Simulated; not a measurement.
`C=N[SiH](C)F` + SiH₄ → `C=N[SiH](C)[SiH3]` + H–F  (formal exchange of groups at the Si–F bond)

Computed with an electronic-structure code on PBE0-D4/def2-TZVP structures; ΔE is electronic, products minus reactants. CBS: MP2 limit from def2 TZ/QZ plus the TZ coupled-cluster correction, frozen cores. This one scheme is used for every species. One conformer a species, not always the lowest.

| species | SCS-MP2/def2-QZVPP energy (Eh) |
| --- | --- |
| `C=N[SiH](C)F` | -523.24068 |
| SiH₄ | -291.43864 |
| `C=N[SiH](C)[SiH3]` | -714.25174 |
| H–F | -100.36288 |

(1) Work out ΔE.

Largest T1 diagnostic among the species: 0.013.

Results:

(1) ΔE = (-714.25174) + (-100.36288) − (-523.24068) − (-291.43864) = 0.06470 Eh = +169.9 kJ/mol. CCSD(T)/CBS gives +157.9 kJ/mol.

From PBE to PBE0 (25 % exact exchange), in def2-TZVPP and without D4, ΔE moves by +5.4 kJ/mol. The D4 term adds −11.0 kJ/mol with B3LYP and −6.4 kJ/mol with PBE0; it sums over pairs of atoms, weighted by their polarisabilities, and B3LYP, whose exchange is more repulsive, gets the larger term.

B3LYP here is the variant with VWN-RPA as its local correlation; programs differ in this.

Wall times of runs on species here (2 to 14 atoms): PBE0-D4/def2-TZVPP single point (4 runs), 0.15 to 7 s each; CCSD(T)/def2-TZVPP single point (4 runs), 0.25 s to 22 min each. They ran on 2 to 4 threads of Arm Neoverse N1 or Arm Neoverse V2 (where recorded). Some hosts were shared with other jobs. The program was a development build.
